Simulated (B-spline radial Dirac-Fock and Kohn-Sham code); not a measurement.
Ra: input and output of one calculation

ΔSCF core binding energies without Breit or QED terms, calculated with a radial atomic solver. Keys: rel is the Hamiltonian (dirac, or spin-free x2c and nr, where L3 and M5 stand for the whole 2p and 3d shells), method is hf or an exchange,correlation pair (spin-unpolarised, also for the hole states), nuc the nuclear model, radius_factor scales its radius, rmax is the box in bohr, h the logarithmic mesh step, order the B-spline order, points the quadrature points per cell, c_factor scales the speed of light, and damp, ndamp, maxit and tol steer the iteration. The run stops when the commutator error falls below 10·tol·max(1, Z/10), or the numerical noise floor, and the energy has settled to about 1e-8 Ha; the virial ratio is −V/T.

Input (task.json):

```json
{"items": [{"Z": 88, "q": 0, "cfg": [[1, 0, 2], [2, 0, 2], [2, 1, 6], [3, 0, 2], [3, 1, 6], [3, 2, 10], [4, 0, 2], [4, 1, 6], [4, 2, 10], [4, 3, 14], [5, 0, 2], [5, 1, 6], [5, 2, 10], [6, 0, 2], [6, 1, 6], [7, 0, 2]], "A": 226, "rrms": 5.7211, "do": "settings", "holes": ["K", "L3", "M5"],
  "settings": [{"rel": "dirac", "method": "hf", "nuc": "sphere", "radius_factor": 0.5, "rmax": 45.0, "h": 0.18, "order": 8, "points": 10, "c_factor": 1.0, "maxit": 60, "damp": 0.5, "ndamp": 3, "tol": 1e-08}]}]}
```

Command: `python xray2_run.py task.json out`

Ground-state iterations:

```
iter   energy (Ha)        error
   1   -25034.01151553  1.82e+00
   2   -25035.24750526  9.53e-02
   3   -25035.37624367  3.09e-02
   4   -25035.38277295  1.35e-02
   5   -25035.38386874  2.32e-03
   6   -25035.38396434  6.47e-04
   7   -25035.38397625  1.22e-04
   8   -25035.38397815  4.09e-05
   9   -25035.38397842  6.52e-06
  10   -25035.38397842  1.28e-06
  11   -25035.38397842  2.27e-07
```

The ground state converged in 11 iterations, with total energy -25035.38398 Ha, virial ratio 1.83483 and highest orbital energy -4.53 eV. ΔSCF binding energies: K (1s) 104626.9 eV, L3 (2p3/2) 15501.6 eV, M5 (3d5/2) 3119.7 eV.
